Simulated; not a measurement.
Results of a calculation; reference values are marked as such.
Bk LVIII, 40 electrons, occupied as [Kr] 4d4 (the NIST ground configuration). Level of theory: scalar-relativistic Kohn-Sham, SCAN, spin-polarised, spherical densities, finite nucleus; open shells are filled with parallel spins first (spin-orbit coupling, left out, can overturn this in heavy ions); meta-GGA in the generalised Kohn-Sham scheme; Fermi nuclear charge, rms radius 5.82 fm (estimated from 0.836 A^(1/3) + 0.57 fm) (a radial shooting solver on a logarithmic mesh with Libxc functionals).

Normalised radial functions P(r) = r R(r), r in bohr:

r	4s down
0.0006575	0.2947
0.0009349	0.3661
0.00134	0.4491
0.001905	0.5351
0.002731	0.6167
0.003883	0.6689
0.005566	0.6585
0.007914	0.5377
0.01134	0.2509
0.01613	-0.1987
0.02312	-0.7227
0.03287	-1.0036
0.04712	-0.6326
0.067	0.4563
0.09603	1.4114
0.1376	0.7114
0.1957	-1.3652
0.2805	-2.2964
0.3989	-1.2130
0.5717	-0.2086
0.8129	-0.0093

4s down: eigenvalue -4419.5 eV, 3 radial nodes at r = 0.0140, 0.0588, 0.157 bohr, <r> = 0.272 bohr, 90 % of the charge inside 0.386 bohr.

Empty levels of this run are not shown, since the potential may be unsettled where no density lies.

Run time: the calculation behind this needed 5.7 s (wall time) on one thread (processor not recorded).
